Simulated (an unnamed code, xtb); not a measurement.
System: ZnS, net charge 0, singlet state. SMILES: [S]=[Zn]

Atoms: Zn1, S2. Bonds: Zn1-S2.

Optimised bond lengths (Å) and angles (degrees) at several levels: GFN-FF with xtb; SVWN5/def2-TZVP with the unnamed code; PBE/def2-TZVP with the unnamed code; r2SCAN/def2-TZVP with the unnamed code; B3LYP-D3(BJ)/def2-TZVP with the unnamed code; PBE0/def2-TZVP with the unnamed code; MP2/def2-TZVP with the unnamed code.

```
coordinate  GFN-FF  SVWN5/def2-TZVP  PBE/def2-TZVP  r2SCAN/def2-TZVP  B3LYP-D3(BJ)/def2-TZVP  PBE0/def2-TZVP  MP2/def2-TZVP
----------  ------  ---------------  -------------  ----------------  ----------------------  --------------  -------------
Zn1-S2       2.210            2.026          2.064                 ?                   2.078           2.056          2.048
```

Problem. Some entries are withheld; supply them.

Solution. 
- Zn1-S2, r2SCAN/def2-TZVP: 2.041
